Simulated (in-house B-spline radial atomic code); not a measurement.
**Rf⁶⁺: [Xe] 4f14 (5d3/2)3 (5d5/2)6 (5f5/2)6 (5f7/2)6 6s2 6p6 (7g7/2)1 (an excited or competing configuration)**

Level of theory: Dirac-Hartree-Fock, average of the jj configuration, Fermi nucleus of rms radius 5.95324 fm; calculated with a B-spline radial code for spherical atoms.

Effective charges: Z_r = [3n² - l(l+1)]/(2<r>) from the radius, Z_e = n√(-2ε) from the energy, and Slater's rules. Values are occupation-weighted means over j. An effective charge above Z reflects the relativistic contraction of the inner shells.

```csv
shell,electrons,ε (eV),<r> (bohr),Z_r,Z_e,Slater
1s,2,-158180,0.01124,133.40,107.82,103.70
2s,2,-31336,0.04624,129.76,95.98,99.85
2p,6,-25544,0.04466,111.95,86.66,99.85
3s,2,-8386.9,0.1213,111.28,74.48,92.75
3p,6,-6778.4,0.1273,98.21,66.96,92.75
3d,10,-5309.4,0.1188,88.38,59.26,82.85
4s,2,-2414.8,0.2611,91.92,53.29,76.25
4p,6,-1876.9,0.2836,81.10,46.98,76.25
4d,10,-1327.7,0.2963,70.89,39.51,64.85
4f,14,-835.95,0.2848,63.20,31.35,53.45
5s,2,-669.37,0.5278,71.05,35.07,46.35
5p,6,-488.88,0.5934,61.51,29.97,46.35
5d,9,-294.02,0.6853,50.34,23.24,33.20
6s,2,-182.66,1.104,48.91,21.98,16.90
6p,6,-129.58,1.305,40.62,18.52,16.90
5f,12,-124.53,0.8576,36.73,15.13,23.15
7g,1,-14.072,8.557,7.42,7.12,-
```

The least bound orbital is 7g7/2 at -14.07 eV, and it is also the most diffuse (<r> = 8.557 bohr). The part-filled 5d shell lies below the filled 6p shell in orbital energy.

For the 1s electron the small component carries 17.1 % of the norm, the zero-frequency Breit interaction raises the level by 794.1 eV, self-energy by 590.1 eV, and vacuum polarisation lowers it by 179.7 eV.

Cost: the run behind this needed 1.2 s of wall time on one thread (processor not recorded).
